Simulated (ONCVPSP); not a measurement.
# Pseudopotential generation for Lu (Z = 71): ONCV, PBEsol, scalar-relativistic.

ONCVPSP 4.0.1 was run on this input:

```
# ATOM AND REFERENCE CONFIGURATION
# atsym  z   nc   nv     iexc    psfile
  Lu 71.00    9    5  -116133      upf
#
#   n    l    f
    1    0    2.00
    2    0    2.00
    2    1    6.00
    3    0    2.00
    3    1    6.00
    3    2   10.00
    4    0    2.00
    4    1    6.00
    4    2   10.00
    4    3   14.00
    5    0    2.00
    5    1    6.00
    5    2    1.00
    6    0    1.00
#
# PSEUDOPOTENTIAL AND OPTIMIZATION
# lmax
    3
#
#   l,   rc,      ep,       ncon, nbas, qcut
    0    1.55    0.00    4    7    5.90
    1    1.70    0.00    3    8    6.50
    2    3.05    0.00    3    7    4.30
    3    0.80    0.00    4    9   19.10
#
# LOCAL POTENTIAL
# lloc, lpopt,  rc(5),   dvloc0
    4    5    0.60    6.00
#
# VANDERBILT-KLEINMAN-BYLANDER PROJECTORs
# l, nproj, debl
    0    2    2.20
    1    3    2.90
    2    2    0.70
    3    3    2.90
#
# MODEL CORE CHARGE
# icmod, fcfact, rcfact
    3    4.75    1.25
#
# LOG DERIVATIVE ANALYSIS
# epsh1, epsh2, depsh
   -4.00    5.00    0.02
#
# OUTPUT GRID
# rlmax, drl
    6.00    0.01
#
# TEST CONFIGURATIONS
# ncnf
    4
# nvcnf
#   n    l    f
    5
    4    3   14.00
    5    0    2.00
    5    1    6.00
    5    2    1.00
    6    0    2.00
#
    5
    4    3   14.00
    5    0    2.00
    5    1    6.00
    5    2    1.00
    6    0    0.00
#
    5
    4    3   14.00
    5    0    2.00
    5    1    6.00
    5    2    0.00
    6    0    0.00
#
    6
    4    3   14.00
    5    0    2.00
    5    1    6.00
    5    2    1.00
    6    0    0.00
    6    1    1.00
#
```

Command:

```bash
oncvpsp.x < Lu.dat > Lu.out
```

The program printed (shortened: citation, most of the input echo, consistency checks and plot data are left out):

```
ONCVPSP  (Optimized Norm-Conservinng Vanderbilt PSeudopotential)
scalar-relativistic version 4.0.1

#   n    l    f        energy (Ha)
    1    0    2.00    -2.3236272E+03
    2    0    2.00    -3.9575190E+02
    2    1    6.00    -3.4820621E+02
    3    0    2.00    -8.9868880E+01
    3    1    6.00    -7.5604099E+01
    3    2   10.00    -5.8478933E+01
    4    0    2.00    -1.8077456E+01
    4    1    6.00    -1.3396804E+01
    4    2   10.00    -7.2945937E+00
    4    3   14.00    -6.0206808E-01
    5    0    2.00    -2.4926023E+00
    5    1    6.00    -1.4119064E+00
    5    2    1.00    -2.9042168E-01
    6    0    1.00    -3.7586691E-01

Reference configufation results
  iterations    37
  all-electron total energy (Ha)   -1.45586113D+04

Begin loop to  construct optimized pseudo wave functions
and semi-local pseudopoentials for all angular momenta

Calculating optimized projector #   1

 for l=   0

    Fraction of norm inside rc  0.843412
    Optimizing pswf for qcut=   5.90 a_B^-1,  ecut=  17.40 Ha
    Residual kinetic energy error=  1.30D-03 Ha

    Energy error per electron        Cutoff
         Ha          eV             Ha
         0.01000     0.27211       13.48
         0.00100     0.02721       18.59
         0.00010     0.00272       48.51
         0.00001     0.00027       66.90

Calculating optimized projector #   2

 for l=   0

    Fraction of norm inside rc  0.045669
    Optimizing pswf for qcut=   5.90 a_B^-1,  ecut=  17.40 Ha
    Residual kinetic energy error=  4.23D-04 Ha

    Energy error per electron        Cutoff
         Ha          eV             Ha
         0.01000     0.27211       10.79
         0.00100     0.02721       15.85
         0.00010     0.00272       27.93
         0.00001     0.00027       53.38

   Wellstate for l =  1  n =  7
     eigenvalue =   1.4881
     asymptotic potential =   1.9881
     half-point radius =  3.5199

   Wellstate for l =  1  n =  8
     eigenvalue =   4.3881
     asymptotic potential =   4.8881
     half-point radius =  3.1650

Calculating optimized projector #   1

 for l=   1

    Fraction of norm inside rc  0.764885
    Optimizing pswf for qcut=   6.50 a_B^-1,  ecut=  21.13 Ha
    Residual kinetic energy error=  2.18D-05 Ha

    Energy error per electron        Cutoff
         Ha          eV             Ha
         0.01000     0.27211        6.82
         0.00100     0.02721       13.40
         0.00010     0.00272       18.37
         0.00001     0.00027       41.51

Calculating optimized projector #   2

 for l=   1

    Fraction of norm inside rc  0.069244
    Optimizing pswf for qcut=   6.50 a_B^-1,  ecut=  21.13 Ha
    Residual kinetic energy error=  6.27D-05 Ha

    Energy error per electron        Cutoff
         Ha          eV             Ha
         0.01000     0.27211        6.90
         0.00100     0.02721       14.89
         0.00010     0.00272       20.17
         0.00001     0.00027       49.04

Calculating optimized projector #   3

 for l=   1

    Fraction of norm inside rc  0.079775
    Optimizing pswf for qcut=   6.50 a_B^-1,  ecut=  21.13 Ha
    Residual kinetic energy error=  3.20D-04 Ha

    Energy error per electron        Cutoff
         Ha          eV             Ha
         0.01000     0.27211       11.57
         0.00100     0.02721       18.44
         0.00010     0.00272       28.79
         0.00001     0.00027       59.09

   Wellstate for l =  2  n =  7
     eigenvalue =   0.4096
     asymptotic potential =   0.9096
     half-point radius =  8.0017

Calculating optimized projector #   1

 for l=   2

    Fraction of norm inside rc  0.741424
    Optimizing pswf for qcut=   4.30 a_B^-1,  ecut=   9.25 Ha
    Residual kinetic energy error=  9.96D-06 Ha

    Energy error per electron        Cutoff
         Ha          eV             Ha
         0.01000     0.27211        5.43
         0.00100     0.02721        6.93
         0.00010     0.00272        8.25
         0.00001     0.00027        9.87

Calculating optimized projector #   2

 for l=   2

    Fraction of norm inside rc  0.127121
    Optimizing pswf for qcut=   4.30 a_B^-1,  ecut=   9.25 Ha
    Residual kinetic energy error=  3.48D-05 Ha

    Energy error per electron        Cutoff
         Ha          eV             Ha
         0.01000     0.27211        5.57
         0.00100     0.02721        7.29
         0.00010     0.00272        8.85
         0.00001     0.00027       12.72

   Wellstate for l =  3  n =  5
     eigenvalue =   2.2979
     asymptotic potential =   2.7979
     half-point radius =  1.8791

   Wellstate for l =  3  n =  6
     eigenvalue =   5.1979
     asymptotic potential =   5.6979
     half-point radius =  2.0370

Calculating optimized projector #   1

 for l=   3

    Fraction of norm inside rc  0.680569
    Optimizing pswf for qcut=  19.10 a_B^-1,  ecut= 182.38 Ha
    Residual kinetic energy error=  3.45D-04 Ha

    Energy error per electron        Cutoff
         Ha          eV             Ha
         0.01000     0.27211      153.99
         0.00100     0.02721      171.96
         0.00010     0.00272      376.24
         0.00001     0.00027      585.65

Calculating optimized projector #   2

 for l=   3

    Fraction of norm inside rc  0.082128
    Optimizing pswf for qcut=  19.10 a_B^-1,  ecut= 182.38 Ha
    Residual kinetic energy error=  1.67D-04 Ha

    Energy error per electron        Cutoff
         Ha          eV             Ha
         0.01000     0.27211      144.22
         0.00100     0.02721      167.51
         0.00010     0.00272      189.10
         0.00001     0.00027      364.35

Calculating optimized projector #   3

 for l=   3

    Fraction of norm inside rc  0.039991
    Optimizing pswf for qcut=  19.10 a_B^-1,  ecut= 182.38 Ha
    Residual kinetic energy error=  2.83D-04 Ha

    Energy error per electron        Cutoff
         Ha          eV             Ha
         0.01000     0.27211      146.23
         0.00100     0.02721      171.22
         0.00010     0.00272      195.90
         0.00001     0.00027      349.12

Construct Vanderbilt / Kleinmman-Bylander projectors

B matrix Hermiticity error, ll=   0
   1   2    2.4929E-04

  Orthonormal projector coefficients  3.0709E+01  2.3208E+00

B matrix Hermiticity error, ll=   1
   1   2   -3.4096E-04
   1   3    6.0537E-04
   2   3    1.7521E-04

  Orthonormal projector coefficients  2.7746E+01  3.9422E+00  7.0878E-01

B matrix Hermiticity error, ll=   2
   1   2   -3.3101E-05

  Orthonormal projector coefficients  9.5767E+00 -6.2206E-01

B matrix Hermiticity error, ll=   3
   1   2    1.0550E-03
   1   3   -1.5335E-03
   2   3    3.3523E-04

  Orthonormal projector coefficients -1.3081E+02 -2.5486E+01 -9.0026E+00

Model core correction analysis
  based on d2Exc/dn_idn_j

d2excae - all-electron derivatives

   -2.118370D-02   -1.182554D-02   -8.680749D-03   -2.909963D-03
   -1.267551D-03
   -1.182536D-02   -2.608783D-02   -2.281353D-02   -8.474676D-03
   -1.892031D-03
   -8.680608D-03   -2.281349D-02   -2.348499D-02   -1.288996D-02
   -3.824940D-03
   -2.909822D-03   -8.474434D-03   -1.288941D-02   -2.284746D-02
   -2.392805D-02
   -1.267189D-03   -1.891284D-03   -3.822477D-03   -2.391394D-02
   -3.929968D-02

d2excps - pseudofunction derivatives with no core correction

   -4.107244D-02   -1.669595D-02   -1.148838D-02   -2.568013D-03
   -1.757968D-03
   -1.669586D-02   -2.658881D-02   -2.327725D-02   -7.877170D-03
   -1.934543D-03
   -1.148831D-02   -2.327728D-02   -2.344623D-02   -1.264152D-02
   -3.888210D-03
   -2.567851D-03   -7.876828D-03   -1.264079D-02   -2.460001D-02
   -2.433694D-02
   -1.757627D-03   -1.933807D-03   -3.885777D-03   -2.432319D-02
   -3.923958D-02

rms 2nd derivative error    4.310114E-03

rmatch, rhocmatch    0.7188   34.4445

Teter function model core charge with specified parameters

d2excps - pseudofunction derivatives with core correction

   -3.030508D-02   -1.412012D-02   -1.012775D-02   -2.500839D-03
   -1.483195D-03
   -1.411996D-02   -2.526146D-02   -2.251264D-02   -7.851409D-03
   -1.792025D-03
   -1.012763D-02   -2.251264D-02   -2.302534D-02   -1.263909D-02
   -3.801425D-03
   -2.500673D-03   -7.851066D-03   -1.263836D-02   -2.460804D-02
   -2.433049D-02
   -1.482844D-03   -1.791280D-03   -3.798992D-03   -2.431674D-02
   -3.922532D-02

rms 2nd derivative error    2.037391E-03

Pseudoatom total energy -272.119248

Diagnostic tests using Vanderbilt-Kleinman-Bylander pseudopotentials
  1 or more projectors used as specified by nproj input data

   l    rcore       rmatch      e in        delta e   norm test  slope test

   0   1.5550988   1.6023150  -2.4926023  -0.0000043   1.0001709   1.0001782
   0   1.5550988   1.6023150  -0.3758669   0.0000051   1.0000594   1.0000537

   1   1.7010916   1.7527405  -1.4119064   0.0000273   1.0001485   1.0001918
   1   1.7010916   1.7527405   1.4880936   0.0000968   1.0003613   1.0003613
   1   1.7010916   1.7527405   4.3880936   0.0002827   1.0004147   1.0004147

   2   3.0572420   3.1500665  -0.2904217  -0.0000164   1.0000099   0.9999203
   2   3.0572420   3.1500665   0.4095783  -0.0000088   1.0001097   1.0001097

   3   0.8005383   0.8248444  -0.6020681  -0.0000694   1.0004696   1.0002490
   3   0.8005383   0.8248444   2.2979319  -0.0001782   1.0008830   1.0008830
   3   0.8005383   0.8248444   5.1979319   0.0001836   1.0010263   1.0010263

 Testing for bound ghosts
   n   l    E NL Schr. Eq   E Basis Diag.   E Cutoff

       0                      -28.126169     78.25  WARNING - GHOST(-)
   1   0       -2.492607       -2.492568     78.25
   2   0       -0.375862       -0.266506     78.25

       1                       -2.591083    136.68  WARNING - GHOST(-)
   2   1       -1.411879       -1.411838    136.68

       2                       -0.960872     27.63  WARNING - GHOST(-)
   3   2       -0.290438       -0.290214     27.63

   4   3       -0.602137       -0.583571    952.70

 Testing for highly-localized positive-energy ghosts
       l    <radius>/rc     E Basis Diag.   E Cutoff

       0        0.994140        9.494177     78.25  WARNING - GHOST(+)

Test configuration 0

   n   l     f        eae           eps        diff
   1   0  2.0000-2323.62724347
   2   0  2.0000 -395.75189771
   2   1  6.0000 -348.20620746
   3   0  2.0000  -89.86888019
   3   1  6.0000  -75.60409935
   3   2 10.0000  -58.47893326
   4   0  2.0000  -18.07745598
   4   1  6.0000  -13.39680415
   4   2 10.0000   -7.29459369
   4   3 14.0000   -0.60206808   -0.60213750   -6.94D-05
   5   0  2.0000   -2.49260225   -2.49260655   -4.30D-06
   5   1  6.0000   -1.41190637   -1.41187907    2.73D-05
   5   2  1.0000   -0.29042168   -0.29043804   -1.64D-05
   6   0  1.0000   -0.37586691   -0.37586183    5.09D-06

    Total energies and differences
      AE_ref= -1.45586113D+04  AE_tst= -1.45586113D+04  dif=  0.00D+00
      PS_ref= -2.72119248D+02  PS_tst= -2.72119248D+02  dif= -5.68D-14
      PSP excitation error=  5.68D-14

Test configuration 1

psatom: WARNING lschvkbb convergence error n,l,iter=   3   2  16
ea(ii),et,emin,emax -2.313526E-01 -2.266284E-01 -2.266284E-01 -2.266123E-01
run_config: WARNING for fully non-local PS atom, stg. 1
 WARNING no output for configuration 2

Test configuration 2

   n   l     f        eae           eps        diff
   1   0  2.0000-2323.92213374
   2   0  2.0000 -396.04477677
   2   1  6.0000 -348.49921769
   3   0  2.0000  -90.16069655
   3   1  6.0000  -75.89593389
   3   2 10.0000  -58.77080778
   4   0  2.0000  -18.36963001
   4   1  6.0000  -13.68909105
   4   2 10.0000   -7.58696013
   4   3 14.0000   -0.89430801   -0.89610714   -1.80D-03
   5   0  2.0000   -2.78577317   -2.78674425   -9.71D-04
   5   1  6.0000   -1.70358191   -1.70429875   -7.17D-04
   5   2  1.0000   -0.55172754   -0.55181971   -9.22D-05

    Total energies and differences
      AE_ref= -1.45586113D+04  AE_tst= -1.45581254D+04  dif=  4.86D-01
      PS_ref= -2.72119248D+02  PS_tst= -2.71633123D+02  dif=  4.86D-01
      PSP excitation error= -2.42D-04

Test configuration 3

   n   l     f        eae           eps        diff
   1   0  2.0000-2324.36129117
   2   0  2.0000 -396.48535396
   2   1  6.0000 -348.93993517
   3   0  2.0000  -90.59661396
   3   1  6.0000  -76.33190387
   3   2 10.0000  -59.20750540
   4   0  2.0000  -18.80664834
   4   1  6.0000  -14.12670786
   4   2 10.0000   -8.02549084
   4   3 14.0000   -1.33244065   -1.32268583    9.75D-03
   5   0  2.0000   -3.22559979   -3.21867478    6.93D-03
   5   1  6.0000   -2.13207853   -2.12660937    5.47D-03

    Total energies and differences
      AE_ref= -1.45586113D+04  AE_tst= -1.45573940D+04  dif=  1.22D+00
      PS_ref= -2.72119248D+02  PS_tst= -2.70904142D+02  dif=  1.22D+00
      PSP excitation error=  2.22D-03

Test configuration 4

   n   l     f        eae           eps        diff
   1   0  2.0000-2323.68153688
   2   0  2.0000 -395.80560093
   2   1  6.0000 -348.25990370
   3   0  2.0000  -89.92229265
   3   1  6.0000  -75.65751111
   3   2 10.0000  -58.53236959
   4   0  2.0000  -18.13114836
   4   1  6.0000  -13.45055212
   4   2 10.0000   -7.34839369
   4   3 14.0000   -0.65590116   -0.65663620   -7.35D-04
   5   0  2.0000   -2.54735580   -2.54760433   -2.49D-04
   5   1  6.0000   -1.46564350   -1.46579161   -1.48D-04
   5   2  1.0000   -0.33077808   -0.33065008    1.28D-04
   6   1  1.0000   -0.24764769   -0.24766740   -1.97D-05

    Total energies and differences
      AE_ref= -1.45586113D+04  AE_tst= -1.45584545D+04  dif=  1.57D-01
      PS_ref= -2.72119248D+02  PS_tst= -2.71962439D+02  dif=  1.57D-01
      PSP excitation error= -5.46D-05
```

Note: ghosts flagged at negative energy: s at -765.4 eV, p at -70.5 eV, d at -26.1 eV; GHOST(+) flagged for s at 258.3 eV. A true bound ghost makes a file unfit for plane-wave use.

The run took about 11 s on one core of a shared server CPU.
